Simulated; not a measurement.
Reaction (cleavage of the Si–Si bond): `C[Si]1([SiH3])[BH][AlH]1` + `N[Si](N)(O)O` → `N[Si](N)(O)O[SiH3]` + `C[SiH]1[BH][AlH]1`

Program: an electronic-structure code. Geometries: PBE0-D4/def2-TZVP. ΔE: electronic, gas phase. CCSD(T)/CBS is the MP2 limit (def2-TZVPP, def2-QZVPP) plus CCSD(T) − MP2 in def2-TZVPP, frozen cores. Functionals use def2-TZVPP. One conformer a species, not always the lowest. Close contacts that the SMILES don't draw, and that count in the energies: H···Al 1.90 Å in `C[Si]1([SiH3])[BH][AlH]1`.

| level | ΔE (kcal/mol) | difference from CCSD(T)/CBS |
| --- | --- | --- |
| r2SCAN-D4 | -10.5 | 2.1 |
| B2PLYP | -14.6 | -2.0 |
| PBE0 | -7.9 | 4.7 |
| HF/def2-TZVPP | -21.0 | -8.4 |
| CCSD/def2-TZVPP | -14.4 | -1.8 |
| CCSD(T)/def2-TZVPP | -13.1 | -0.5 |
| MP2/def2-QZVPP | -13.7 | -1.1 |
| SCS-MP2/def2-QZVPP | -15.8 | -3.2 |
| HF/CBS(def2) | -21.7 | -9.1 |
| MP2/CBS(def2) | -13.3 | -0.7 |
| CCSD(T)/CBS | -12.6 | 0 |

Largest T1 diagnostic among the species: 0.016.

From PBE to PBE0 (25 % exact exchange), in def2-TZVPP and without D4, ΔE moves by −1.4 kcal/mol. In def2-TZVPP, CCSD(T) changes the Hartree–Fock value by +8.0 kcal/mol (the triples alone add +1.4 kcal/mol) and MP2 changes it by +7.3 kcal/mol.

CCSD(T)/CBS has its own doubt, a few kJ/mol and more with outer-core shells, so smaller differences from it don't rank the levels.

Wall-clock times of runs on species here (10 to 14 atoms): PBE0-D4/def2-TZVPP single point (4 runs), 2 to 5.5 s each on 2 to 4 threads, plus one NVIDIA H100 GPU for one of the runs; PBE0-D4/def2-TZVP vibrational analysis (3 runs), 2.1 to 3 min each on 2 to 4 threads. They ran on AMD EPYC 7R13 or Arm Neoverse V1 (where recorded). Some hosts and some GPUs were shared, and the program was a development build.
